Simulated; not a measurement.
(1) Predict a relaxed structure of trans-OsMe2(PF3)4 (C₂H₆F₁₂OsP₄), charge 0, singlet, at r2SCAN-D4/def2-SVP.

## Answers

(1) 
```xyz
25

C     2.1849   -0.5456   -0.2667
C    -2.1901    0.5281    0.2471
F    -1.6829   -2.6064    1.0706
F     0.1177   -3.3725   -0.3041
F    -1.8142   -2.3964   -1.3279
F     1.6562    2.9510    0.2434
F    -0.3434    2.8753    1.5522
F    -0.4680    3.1447   -0.8419
F     0.4533   -1.1019   -3.0639
F     1.1130    1.2069   -2.8437
F    -1.1944    0.6335   -3.1049
F    -0.5263   -0.0715    3.3507
F     1.7020    0.5589    2.7550
F     1.0087   -1.7469    2.5993
Os    0.0016    0.0014    0.0026
P    -0.8030   -2.0903   -0.1434
P     0.2465    2.2209    0.2335
P     0.0569    0.1923   -2.2346
P     0.5073   -0.3035    2.1683
H     2.3829   -0.9958   -1.2518
H     2.5181   -1.2932    0.4701
H     2.8321    0.3377   -0.1653
H    -2.4342    1.4990   -0.2116
H    -2.4719    0.5771    1.3091
H    -2.8529   -0.2028   -0.2418
```
Point group C2 (tolerance 0.1 Å). The metal has 6 neighbours: C 2.27 Å, C 2.27 Å, P 2.25 Å, P 2.24 Å, P 2.25 Å, P 2.24 Å. This is one stationary point.

In the def2 sets Os takes a core potential; there is no spin–orbit coupling. Another isomer (singlet) lies 0.62 eV lower at PBE0-D4/def2-TZVP; other spin states weren't run for this one.

Run time: the r2SCAN-D4/def2-SVP relaxation behind this (25 atoms in its input) took 1.7 min (wall time) on one NVIDIA H100 GPU, with 2 threads of AMD EPYC 7R13. Launch command: `dft run in.yaml --threads 2 --pin off --events-out ev --progress --plain --max-ram 32768MiB --backend cuda --devices 0, --max-vram 18GiB`. The host and GPU were shared, so the time is rough. The program was a development build.
